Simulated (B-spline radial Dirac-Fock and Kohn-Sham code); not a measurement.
# Pa⁷⁺: non-radiative channels of the 4p3/2 vacancy

System: the Pa⁷⁺ ion, configuration [Xe] 4f14 5d10 6s2 6p4.

The run's input, task.json:

```json
{"items": [{
  "Z": 91,
  "q": 7,
  "cfg": [[1, 0, 2], [2, 0, 2], [2, 1, 6], [3, 0, 2], [3, 1, 6], [3, 2, 10], [4, 0, 2], [4, 1, 6], [4, 2, 10], [4, 3, 14], [5, 0, 2], [5, 1, 6], [5, 2, 10], [6, 0, 2], [6, 1, 4]],
  "A": 231,
  "rrms": 5.6995,
  "do": ["binding", "quiet", "decay"],
  "holes": ["K", "L1", "L2", "L3", "M1", "M2", "M3", "M4", "M5", "N1", "N2", "N3", "N4", "N5", "N6", "N7"]
}]}
```

Command: `python xray_run.py task.json out`

Method: independent-particle rates on relativistic LDA orbitals of the hole state (multipoles up to L = 3, Coulomb Auger matrix elements, transition energies from Dirac-Fock). Computed with an atomic code on a B-spline grid. Kinetic energies are configuration averages from the vacuum level; the two-hole energies are estimated from single-hole states.

```tsv
transition	kinetic energy (eV)	width (meV)	share (%)
N3-N4O4	41.28	183	2.8
N3-N4O5	48.88	283	4.3
N3-N5O4	80.82	1220	18.7
N3-N5O5	89.32	1480	22.7
N3-N5P1	150.7	257	3.9
N3-N5P2	173.4	166	2.5
N3-N5P3	185.3	185	2.8
N3-N7O1	215.2	197	3.0
N3-N6O3	–	520	8.0
N3-N7O3	–	633	9.7
```

A dash stands for an energy that rests on an unreliable hole state.

Coster-Kronig rates are the weakest part of this model and often come out 1.5 to 2.5 times too large. The listed channels hold 78 % of the non-radiative rate. Summed by principal shells, of 6.53 eV in all: NNO 77.2 %, NNP 14.1 %, NOO 6.3 %, NNN 1.3 %, NOP 1.1 %.
